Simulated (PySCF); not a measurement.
An unknown is described by computed data only.

Elements present: C, H, N and S. Monoisotopic mass: 129.0361 u.

* Valence photoelectron: vertical ionisation energy: 8.19 eV [ΔSCF B3LYP/def2-SVPD]
* Polarisability: 91.9 au [B3LYP/def2-SVPD]
* Dipole: 6.11 D [B3LYP/def2-SVPD]
* 13C NMR: chemical shifts (computed TMS as zero) by class: 171.7 (1 C), 123.8 (1 C), 43.8 (2 C) ppm [GIAO PBE0/pcSseg-1]
* Triplet: lowest triplet excitation (Tamm–Dancoff): 3.30 eV [TDA B3LYP/def2-SVPD]
* Rotational structure: rotational constants A, B, C: 3.504, 1.440, 1.036 GHz [PBE0-D3(BJ)/def2-SVP]
* 1H NMR: chemical shifts (computed TMS as zero) by class: 7.25 (1 H), 2.96 (6 H) ppm [GIAO PBE0/pcSseg-1]
* UV, strongest line: among the 10 lowest singlet transitions: S3 at 4.70 eV (264 nm, f = 0.096) [TDDFT B3LYP/def2-SVPD]
* UV, first state: lowest singlet excitation: 4.34 eV (285 nm, f = 0.002) [TDDFT B3LYP/def2-SVPD]

The electronic properties come from PySCF, for the isolated species, density fitting. Levels stand in brackets. Geometry: PBE0-D3(BJ)/def2-SVP; no solvent, vibrations or thermal averaging. NMR classes are plain means over equivalent atoms (diastereotopic ones count apart unless rotation or inversion swaps them), as if these changed places fast.

**Question.** Which formula fits the mass and the elements?

**Answer.** C4H7N3S (calculated 129.0361). No other formula that holds each of these elements comes within 0.0003 u with a fitting electron parity and a possible valence count.

**Question.** Propose a structure and show how it fits.

**Answer.** Numbering: `[CH3:1][N:2]([CH3:3])[c:4]1[cH:5][n:6][n:7][s:8]1`. Its formula, C4H7N3S, gives 3 degrees of unsaturation: 1 ring and 2 π bonds in the structure found (Kekulé form). 4 carbons fall into 3 classes; from least to most shielded: aromatic carbon bearing nitrogen [C4] (171.7 ppm), aromatic CH next to a ring nitrogen [C5] (123.8 ppm), N-methyl carbon [C1/C3] (43.8 ppm, 2 C, up to 6.6 ppm apart in this geometry). Hydrogen classes from least to most shielded: 1 H on an aromatic CH next to a ring nitrogen, C5 (7.25 ppm), 6 H on 2 N-methyl carbons, C1/C3 (2.96 ppm, a mean of values up to 0.6 ppm apart in this geometry). S1 is mainly HOMO−1→LUMO (weight 0.98); the largest Löwdin shares of the orbital it empties are 0.40 on a pyridine-type nitrogen, 0.30 on a pyridine-type nitrogen, 0.19 on the ring sulfur and 0.07 on the aromatic CH next to a ring nitrogen, of the orbital it fills 0.24 on a pyridine-type nitrogen, 0.20 on a pyridine-type nitrogen, 0.20 on the ring sulfur and 0.18 on the aromatic carbon bearing nitrogen. The first electron is taken from the HOMO, whose largest Löwdin shares are 0.28 on the aniline-type nitrogen, 0.21 on the aromatic CH next to a ring nitrogen, 0.17 on a pyridine-type nitrogen and 0.09 on the aromatic carbon bearing nitrogen. The optimised geometry has point group C1 and is an asymmetric top. Structure: `CN(C)c1cnns1`. Computed isomers that give other values at the same levels: `CSc1nncn1C` (13C chemical shifts (computed TMS as zero) by class: 154.9 (1 C), 147.4 (1 C), 29.5 (1 C), 18.0 (1 C) ppm). The assignments are read from this structure; whether some other isomer fits the data as well wasn't checked.

Shape of the structure used: `[CH3:1][N:2]([CH3:3])[c:4]1[cH:5][n:6][n:7][s:8]1`: C1–N2–C4–C5 -9°.

Wall time of the runs with 15 atoms in the input: PBE0/pcSseg-1 NMR shielding (2 runs), 25 to 43 s each; PBE0-D3(BJ)/def2-SVP geometry optimisation, 2.4 min; TDDFT B3LYP/def2-SVPD, 3.5 min. They ran on one thread of AMD EPYC 7R43 or Intel Xeon Platinum 8259CL. The times give a sense of scale, and aren't a controlled comparison. The hosts were shared, so the times are rough.
